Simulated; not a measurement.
A set of 12 reactions (group exchange), with CCSD(T)/CBS values in kJ/mol:

| reaction | ΔE |
| --- | --- |
| `C/C=C(\O)Br` + `[AlH3]` → `C/C=[C](\[AlH2])Br` + H₂O | -90.2 |
| `B[Se][SiH2][SiH3]` + `[NH2][AlH][NH2]` → `[NH2][Al]([NH2])[SiH2][SiH3]` + `B[SeH]` | 42.1 |
| `FB[SiH2]S` + `FCOCC(F)F` → `FCOB[SiH2]S` + `FCC(F)F` | 16.0 |
| `[F][Zn][BH][SiH3]` + `FCS` → `FB[SiH3]` + `[F][Zn][CH2]S` | -200.0 |
| `[AlH2][CH2][CH2][GeH3]` + `BO` → `OB[CH2][AlH2]` + `[CH3][GeH3]` | -94.8 |
| `OP(O)[SeH]` + `[Cl][SnH2][Cl]` → `[Cl][SnH]([Cl])[SeH]` + `OPO` | -56.3 |
| `[OH][Mo]([OH])(=[S])=[S]` + CH₄ → `[CH3][Mo]([OH])(=[S])=[S]` + H₂O | 88.7 |
| `C[CH]([SiH3])[SnH3]` + `N[SiH2]BF` → `N[SiH]([SiH3])BF` + `C[CH2][SnH3]` | -0.8 |
| `C[Se][GeH2][OH]` + CH₄ → `[CH3][GeH2][Se]C` + H₂O | 42.5 |
| `N[Si]1(F)C=N1` + `CC` → `CC[Si]1(F)C=N1` + NH₃ | 60.4 |
| `N=[C](O)[GeH2][OH]` + CH₄ → `C[C](=N)[GeH2][OH]` + H₂O | 7.7 |
| `[AlH2][SiH2][SiH2]Cl` + `C=CF` → `C=C(F)[SiH2][AlH2]` + `[SiH3]Cl` | 39.5 |

Program: an electronic-structure code. Geometries: PBE0-D4/def2-TZVP. ΔE: electronic, gas phase. CBS: MP2 limit from def2 TZ/QZ plus the TZ coupled-cluster correction, frozen cores. This one scheme is used for every species. Double bonds are as drawn, so ΔE can hold a change between cis and trans. DFT in def2-TZVPP. B3LYP here is the variant with VWN-RPA as its local correlation; programs differ in this. def2 core potentials past Kr. For Br, Ge, Mo, Se, Sn outer-core shells are correlated without core-valence functions, which leaves a few kJ/mol of doubt a bond. Scalar relativity is left out up to krypton. Each species was taken in one conformer, which may not be the lowest. Close contacts that the SMILES don't draw, and that count in the energies: Cl···Al 2.53 Å in `[AlH2][SiH2][SiH2]Cl`.

Give the mean, mean absolute and largest difference (level minus CCSD(T)/CBS, kJ/mol) for: PBE-D4, B3LYP-D4, ωB97X-V, ωB97M-V, B2PLYP, PBE, r2SCAN, B3LYP, MP2/def2-TZVPP, SCS-MP2/def2-TZVPP, CCSD/def2-TZVPP, CCSD(T)/def2-TZVPP, HF/def2-QZVPP, CCSD/CBS(def2). (An estimate is asked.)

Computed: 
```tsv
level	mean	mean absolute	largest
PBE-D4	4.9	13.2	-18.9
B3LYP-D4	5.0	7.6	18.2
ωB97X-V	5.4	7.2	19.0
ωB97M-V	4.7	5.5	13.6
B2PLYP	4.2	7.4	18.6
PBE	5.1	14.3	-21.6
r2SCAN	6.5	11.6	24.9
B3LYP	5.3	11.3	22.7
MP2/def2-TZVPP	1.2	3.9	-11.8
SCS-MP2/def2-TZVPP	2.5	5.2	-9.3
CCSD/def2-TZVPP	0.9	3.0	7.5
CCSD(T)/def2-TZVPP	1.3	2.7	6.5
HF/def2-QZVPP	4.6	11.1	-27.6
CCSD/CBS(def2)	-0.5	1.5	-4.6
```

The largest T1 diagnostic in the set is 0.025, for `[CH3][Mo]([OH])(=[S])=[S]` (customary mark 0.02).

CCSD(T)/CBS is a level of theory with its own doubt, and the functionals carry their triple-zeta basis error, so these figures describe this set and don't rank the functionals.

Wall times of runs on species here (3 to 14 atoms): PBE-D4/def2-TZVPP single point (43 runs), 0.25 to 5.5 s each on 2 to 4 threads, plus one NVIDIA H100 GPU for 3 of the runs; B97M-V/def2-TZVPP single point (32 runs), 0.55 to 19 s each on 2 to 4 threads; CCSD(T)/def2-QZVPP single point (9 runs), 1.4 s to 8.8 min each on 2 to 4 threads; PBE0-D4/def2-TZVP vibrational analysis (32 runs), 0.8 s to 7.1 min each on 2 to 4 threads. They ran on various AMD EPYC, Arm Neoverse and Intel Xeon processors (where recorded). Some hosts and some GPUs were shared, and the program was a development build.
